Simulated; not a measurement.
Q: Species: the uranium ion U4+. Configuration: [Rn] 5f2. Calculated with a radial shooting solver on a logarithmic mesh with Libxc functionals: scalar-relativistic Kohn-Sham, PBE, spin-polarised, spherical densities, finite nucleus; open shells are filled with parallel spins first (spin-orbit coupling, left out, can overturn this in heavy ions); Fermi nuclear charge, rms radius 5.8571 fm. Some entries of the table are withheld. Estimate them.

| orbital | occ. | eigenvalue (eV) | <r> (bohr) |
|---|---|---|---|
| 1s down | 1 | -115958.2 | 0.01366 |
| 1s up | 1 | -115958.2 | 0.01366 |
| 2s up | 1 | -21715.96 | 0.05733 |
| 2s down | 1 | -21715.95 | 0.05733 |
| 2p up | 3 | -18062.39 | 0.05340 |
| 2p down | 3 | -18062.39 | 0.05340 |
| 3s up | 1 | -5512.740 | 0.1479 |
| 3s down | 1 | -5512.544 | 0.1479 |
| 3p up | 3 | -4497.783 | 0.1521 |
| 3p down | 3 | -4497.579 | 0.1521 |
| 3d up | 5 | -3613.687 | 0.1383 |
| 3d down | 5 | -3613.529 | 0.1383 |
| 4s up | 1 | -1433.782 | 0.3203 |
| 4s down | 1 | -1433.653 | 0.3203 |
| 4p up | 3 | -1101.972 | 0.3449 |
| 4p down | 3 | -1101.866 | 0.3449 |
| 4d up | 5 | -766.9175 | 0.3580 |
| 4d down | 5 | -766.8017 | 0.3580 |
| 4f up | 7 | -411.8459 | 0.3545 |
| 4f down | 7 | -411.6578 | 0.3545 |
| 5s up | 1 | -348.7726 | 0.6673 |
| 5s down | 1 | -348.1084 | 0.6666 |
| 5p up | 3 | -246.2166 | 0.7508 |
| 5p down | 3 | -245.3167 | 0.7497 |
| 5d up | 5 | (1) | 0.8802 |
| 5d down | 5 | (2) | 0.8788 |
| 6s up | 1 | -84.6797 | (3) |
| 6s down | 1 | -83.4540 | (4) |
| 6p up | 3 | -58.5996 | 1.724 |
| 6p down | 3 | -57.6406 | 1.733 |
| 5f up | 2 | -40.3557 | (5) |
| 5f down | 0 | -39.1190 | (6) |

A: 
(1) 5d up eigenvalue (eV): -137.7857
(2) 5d down eigenvalue (eV): -136.6320
(3) 6s up <r> (bohr): 1.441
(4) 6s down <r> (bohr): 1.446
(5) 5f up <r> (bohr): 1.321
(6) 5f down <r> (bohr): 1.331

The run behind this took 0.34 s on one thread (processor not recorded).
